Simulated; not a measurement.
Cost and result for the atomization energy of C₃H₆BFO (12 atoms, 12 bonds).

Cartesian coordinates in Å:
```
B -0.014 1.776 0.069
C 0.344 0.259 0.112
O -0.259 0.831 1.394
C -0.515 -0.797 -0.422
C -0.087 -1.984 -0.817
F 1.193 -2.358 -0.708
H -1.070 2.110 -0.381
H 0.855 2.576 0.267
H 1.367 -0.054 0.301
H 0.452 0.968 2.030
H -1.567 -0.577 -0.566
H -0.700 -2.749 -1.279
```

Charge 0, multiplicity 1. The bonds changed during the relaxation, so this is another structure than the one it started from. The geometry is a stationary point of PBE0-D4/def2-TZVP. It is one conformer, not always the lowest. Program: an electronic-structure code. All runs use 4 threads of an Arm Neoverse V2 on a shared host. Times are those of one run each, without the atoms' runs, and a repeat can differ threefold. Electronic energies, without spin–orbit coupling; frozen cores. CCSD(T)/CBS adds CCSD(T) − MP2 in def2-TZVPP to the MP2 limit, and its time is that of the two runs behind it. T1 = 0.013. HSE06 is the plane-wave form, built on full-range PBE exchange.

CCSD(T)/CBS is a level of theory with its own doubt, some kJ/mol a heavy atom from the limit and from the frozen cores, so smaller differences don't rank the functionals.

```json
{"level": "revPBE-D4/def2-TZVPP", "functions": "270", "wall time": "1.8 s"}
{"level": "PBE-D4/def2-TZVPP (with forces)", "functions": "270", "wall time": "2.2 s"}
{"level": "PBE0-D4/def2-TZVPP", "functions": "270", "wall time": "2.4 s"}
{"level": "HSE06-D4/def2-TZVPP", "functions": "270", "wall time": "2.7 s"}
{"level": "r2SCAN-D4/def2-TZVPP (with forces)", "functions": "270", "wall time": "4 s"}
{"level": "r2SCANh-D4/def2-TZVPP", "functions": "270", "wall time": "4.1 s"}
{"level": "PBE-QIDH/def2-TZVPP", "functions": "270", "wall time": "5 s"}
{"level": "ωB97X-V/def2-TZVPP", "functions": "270", "wall time": "6.5 s"}
{"level": "CCSD(T)/def2-SVP", "functions": "114", "wall time": "7 s"}
{"level": "ωB97M-V/def2-TZVPP (with forces)", "functions": "270", "wall time": "10 s"}
{"level": "MP2/def2-QZVPP", "functions": "522", "wall time": "21 s"}
{"level": "CCSD(T)/def2-TZVPP", "functions": "270", "wall time": "3.3 min"}
{"level": "CCSD(T)/CBS(def2)", "functions": "–", "wall time": "3.7 min"}
```

(1) What atomization energy does each give, and how far from CCSD(T)/CBS? (An estimate is asked.)

Answers

(1) The program gave:
```json
{"level": "revPBE-D4/def2-TZVPP", "atomization (kcal/mol)": "1143.3", "difference from CCSD(T)/CBS": "7.6", "per bond": "0.6"}
{"level": "PBE-D4/def2-TZVPP (with forces)", "atomization (kcal/mol)": "1176.7", "difference from CCSD(T)/CBS": "41.0", "per bond": "3.4"}
{"level": "PBE0-D4/def2-TZVPP", "atomization (kcal/mol)": "1148.3", "difference from CCSD(T)/CBS": "12.6", "per bond": "1.0"}
{"level": "HSE06-D4/def2-TZVPP", "atomization (kcal/mol)": "1149.3", "difference from CCSD(T)/CBS": "13.6", "per bond": "1.1"}
{"level": "r2SCAN-D4/def2-TZVPP (with forces)", "atomization (kcal/mol)": "1147.0", "difference from CCSD(T)/CBS": "11.3", "per bond": "0.9"}
{"level": "r2SCANh-D4/def2-TZVPP", "atomization (kcal/mol)": "1137.6", "difference from CCSD(T)/CBS": "1.9", "per bond": "0.2"}
{"level": "PBE-QIDH/def2-TZVPP", "atomization (kcal/mol)": "1135.2", "difference from CCSD(T)/CBS": "-0.5", "per bond": "0.0"}
{"level": "ωB97X-V/def2-TZVPP", "atomization (kcal/mol)": "1139.9", "difference from CCSD(T)/CBS": "4.2", "per bond": "0.4"}
{"level": "CCSD(T)/def2-SVP", "atomization (kcal/mol)": "1086.8", "difference from CCSD(T)/CBS": "-48.9", "per bond": "-4.1"}
{"level": "ωB97M-V/def2-TZVPP (with forces)", "atomization (kcal/mol)": "1143.9", "difference from CCSD(T)/CBS": "8.2", "per bond": "0.7"}
{"level": "MP2/def2-QZVPP", "atomization (kcal/mol)": "1152.3", "difference from CCSD(T)/CBS": "16.6", "per bond": "1.4"}
{"level": "CCSD(T)/def2-TZVPP", "atomization (kcal/mol)": "1108.3", "difference from CCSD(T)/CBS": "-27.4", "per bond": "-2.3"}
{"level": "CCSD(T)/CBS(def2)", "atomization (kcal/mol)": "1135.7", "difference from CCSD(T)/CBS": "0.0", "per bond": "0.0"}
```

Leaving LDA and LC-ωPBE aside and taking each functional with its dispersion term where it has one, the values, not all of them listed here, spread over 78.9 kcal/mol, from BHLYP-D4 to PBE-D4. LDA lies +157.6 kcal/mol from PBE without D4, its usual overbinding. From r2SCAN to r2SCAN0 (25 % exact exchange), in def2-TZVPP and without D4, the atomization energy moves by −22.9 kcal/mol: exact exchange takes away binding that semilocal exchange gives to molecules. In def2-TZVPP, CCSD(T) changes the Hartree–Fock value by +288.0 kcal/mol (the triples alone add +19.8 kcal/mol) and MP2 changes it by +315.9 kcal/mol; breaking electron pairs costs correlation energy, which Hartree–Fock lacks.
